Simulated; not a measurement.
## Interaction energy ladder

The pair of F⁻ (SMILES [F-], atom 1) and CO2 (SMILES O=C=O, atoms 2–4), both closed shells, in one local arrangement (a lower one may exist), relaxed at PBE0-D4/def2-TZVPD:

```csv
atom,x (Å),y (Å),z (Å)
F1,0.2165,0.3452,-1.2602
O2,-0.7029,-1.0456,0.2148
C3,-0.0230,-0.0367,0.1340
O4,0.5094,0.7372,0.9114
```

Basis: def2-TZVPPD, with def2-QZVPPD for the basis limit; cores frozen in the correlated methods. B3LYP uses VWN-RPA correlation. Extrapolation: Hartree–Fock as exp(−7.88 √X), correlation as X^−2.97. Interaction energies count from these two fragments, frozen as in the pair, with the counterpoise correction; negative means bound.

Q: What is the interaction energy by CCSD(T) at an estimated basis limit (MP2 extrapolated from triple and quadruple zeta, plus CCSD(T) − MP2 in triple zeta)? (Judge from chemistry; the value comes from the calculation.)

A: The calculation gives: -288.2 kJ/mol. Hartree–Fock alone gives -356.0 kJ/mol at the basis limit. It counts from the two fragments frozen as in the pair.

The same quantity by other methods in triple zeta, and each one's difference from that estimate:
```tsv
method	E_int (kJ/mol)	difference
PBE-D4	-274.0	14.2
revPBE-D4	-258.9	29.3
BLYP-D4	-249.4	38.8
r2SCAN-D4	-303.1	-14.9
B97M-V	-298.0	-9.8
PBE0-D4	-316.4	-28.2
B3LYP-D4	-290.0	-1.8
HSE06-D4	-316.4	-28.2
wB97X-V	-311.0	-22.8
wB97M-V	-306.8	-18.6
B2PLYP	-271.8	16.4
HF	-354.1	-65.9
MP2	-256.6	31.6
CCSD	-292.3	-4.1
CCSD(T)	-272.8	15.4
```
Differences are method less estimate.

Q: Which atoms make the shortest contact between the fragments?

A: F1 and C3, 1.47 Å apart.

Energy to bend the free fragments (PBE0-D4 minima) into their shapes in the pair, CCSD(T)/def2-TZVPPD: CO2 151.8 kJ/mol. This must be added to the interaction energy to get the binding energy from relaxed fragments.

Basis-set superposition shift (counterpoise-corrected less uncorrected): CCSD(T) 10.7; MP2 10.7; HF 0.4; PBE0-D4 0.6; wB97M-V 0.5 kJ/mol.

T1 diagnostic: at most 0.025. The restricted Hartree–Fock reference is unstable towards an unrestricted one at one or more of these structures.

For scale, one of the runs: CCSD(T)/def2-TZVPPD, 157 basis functions, launched by `dft run in.yaml --threads 2 --pin off --events-out ev --progress --plain --max-ram 5222MiB`. Time: 8 s of wall clock on 2 CPU threads of an Intel Xeon Platinum 8259CL; the host was shared. Peak host memory: 0.78 GiB.
